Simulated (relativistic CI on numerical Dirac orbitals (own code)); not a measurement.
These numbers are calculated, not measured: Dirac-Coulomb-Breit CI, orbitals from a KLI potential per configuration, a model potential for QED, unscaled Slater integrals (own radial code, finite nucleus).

The strongest absorption lines from the ground level of an ion, among the configurations computed and to levels below about 204 eV (vacuum wavelength in Å, gf): 61.681 (0.04), 62.048 (0.11), 63.310 (0.51), 63.329 (7.5), 64.342 (0.04), 70.828 (0.046), 73.500 (0.037), 82.259 (0.53).

Which ion is it?
A. Fm28+
B. No30+
C. Rf32+
D. Cm24+

A. Fm28+ has 72 electrons and the ground level 5s2.5p6.5d4 3P_0; the strongest line goes to 5s2.5p6.5d3.5f 3D°_1. The pattern of lines fixes the number of electrons, and along that sequence the line energies rise steadily with the charge (about as its square where n changes within one kind of shell, about linearly where n is kept but much faster in heavy ions where fine structure, which grows about as Z⁴, sets the gap, and irregularly where shells cross), which fixes Z. Configurations outside the model, such as inner-shell arrays, can give stronger lines. At this charge energies of transitions that change n are usually good to better than 1 %, and those within a shell (Δn = 0) to a few per cent. Terms inside the open d or f shell come out 10 to 20 % too wide with unscaled integrals.

LS names give the leading component of a level, which can be under half, so a name can repeat, a term be missing and a line seem to break the LS rules.

Time and hardware: the calculation behind this needed 3.6 s (wall time) on one thread of Intel Xeon Platinum 8259CL (Skylake/Cascade Lake). The host was shared with other jobs.
